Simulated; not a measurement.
Consider the substitution at a C–O bond: `C[O][Al]([NH2])[SiH3]` + `N=CS` → `CSC=N` + `[NH2][Al]([OH])[SiH3]`.

Computed with an electronic-structure code on PBE0-D4/def2-TZVP structures; ΔE is electronic, products minus reactants. CBS: MP2 limit from def2 TZ/QZ plus the TZ coupled-cluster correction, frozen cores. This one scheme is used for every species. Functionals use def2-TZVPP. One conformer a species, not always the lowest.

Q: Is it downhill or uphill in electronic energy at CCSD(T)/CBS, and by how much? (Estimate.)

A: The calculation gave: Downhill: ΔE = -0.72 eV.

Q: What do these levels give: PBE-D4, B2PLYP, MP2/def2-TZVPP, CCSD/def2-TZVPP, HF/def2-QZVPP, MP2/def2-QZVPP? (An estimate is asked.)

A: the program gave: PBE-D4 -0.69, B2PLYP -0.65, MP2/def2-TZVPP -0.75, CCSD/def2-TZVPP -0.63, HF/def2-QZVPP -0.52, MP2/def2-QZVPP -0.79 eV.

Largest T1 diagnostic among the species: 0.014.

In def2-TZVPP, CCSD(T) changes the Hartree–Fock value by −0.13 eV (the triples alone add −0.03 eV) and MP2 changes it by −0.23 eV.

Wall-clock times of runs on species here (6 to 13 atoms): PBE-D4/def2-TZVPP single point (4 runs), 1.2 to 3.8 s each on 2 to 4 threads; PBE0-D4/def2-TZVP vibrational analysis (2 runs), 1.7 to 2.8 min each on 2 threads. They ran on various AMD EPYC and Arm Neoverse processors. The hosts were shared, and the program was a development build.
